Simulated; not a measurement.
Results of a calculation; reference values are marked as such.
All-electron atom: Pu70+ in [Ar] 3d6. Code: a radial shooting solver on a logarithmic mesh with Libxc functionals. Model: Dirac Kohn-Sham, relativistic LDA (MacDonald-Vosko exchange, VWN5 correlation), spin-unpolarised, spherical densities, finite nucleus; open shells fill j = l - 1/2 first; Fermi nuclear charge, rms radius 5.8948 fm.

Normalised radial functions P(r) = r R(r) (large component), r in bohr:

```
   r/bohr * 2p3/2, o 3s1/2, + 3p1/2 (the largest magnitude, 4.11, reaches the edge; | marks zero, & curves that meet)
0.0007354                             *+ o
0.0009127                             *+  o
 0.001133                             *+  o
 0.001406                             *+   o
 0.001745                             *+    o
 0.002165                             |*+   o
 0.002688                             |*+    o
 0.003336                             |*+    o
  0.00414                             | *+    o
 0.005138                             |  *+   o
 0.006377                             |   *+ o
 0.007914                             |    *+o
 0.009822                             |    o &
  0.01219                             |  o     +*
  0.01513                             o         +  *
  0.01878                         o   |          +     *
   0.0233                      o      |           +        *
  0.02892                   o         |           +           *
   0.0359                 o           |         +               *
  0.04455                  o          |     +                    *
  0.05529                       o     +                        *
  0.06862                     +       | o                  *
  0.08517              +              |         o     *
   0.1057          +                  |         *      o
   0.1312          +                  |    *              o
   0.1628             +               | *              o
   0.2021                   +         |*         o
   0.2508                        +    *     o
   0.3113                           + * o
   0.3863                             &
   0.4794                             &
```

2p3/2: eigenvalue -22964 eV, 0 radial nodes, <r> = 0.0545 bohr, 90 % of the charge inside 0.0884 bohr. 3s1/2: eigenvalue -10481.8 eV, 2 radial nodes at r = 0.0152, 0.0659 bohr, <r> = 0.138 bohr, 90 % of the charge inside 0.203 bohr. 3p1/2: eigenvalue -10177.1 eV, 1 radial node at r = 0.0548 bohr, <r> = 0.129 bohr, 90 % of the charge inside 0.195 bohr.

Run time: the run behind this took 0.06 s (wall time) on one thread (processor not recorded).
